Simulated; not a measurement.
Values are calculated unless marked as measured or tabulated.
Problem. Valence configurations of neutral thorium (all share [Rn]). Code: a radial shooting solver on a logarithmic mesh with Libxc functionals. Model: Dirac Kohn-Sham, PBE, spin-unpolarised, spherical densities, point nucleus; open shells fill j = l - 1/2 first. Order these by energy: 6d2.5 7s1 7p0.5; 6d2 7p2; 6d2 7s1 7p1; 6d2 7s2; 6d1.5 7s2 7p0.5; 6d3 7s1; 5f1 6d1 7s2; 6d1 7s2 7p1; 6d2 7s1.5 7p0.5; 5f1 6d2 7s1.

Solution. From the lowest, in eV above it: 6d2 7s2 0.000; 5f1 6d1 7s2 0.392; 6d1.5 7s2 7p0.5 0.889; 6d3 7s1 1.189; 6d2 7s1.5 7p0.5 1.350; 6d2.5 7s1 7p0.5 1.872; 6d1 7s2 7p1 1.961; 5f1 6d2 7s1 1.963; 6d2 7s1 7p1 2.725; 6d2 7p2 5.544. NIST lists [Rn] 6d2 7s2 as the ground configuration; this level of theory agrees among the configurations tried. The energies are those of spherical spin-averaged densities, not of single terms.

Run times: 10 timed runs behind this took 0.27 to 0.32 s of wall time each (median 0.29 s), on one thread (processor not recorded).
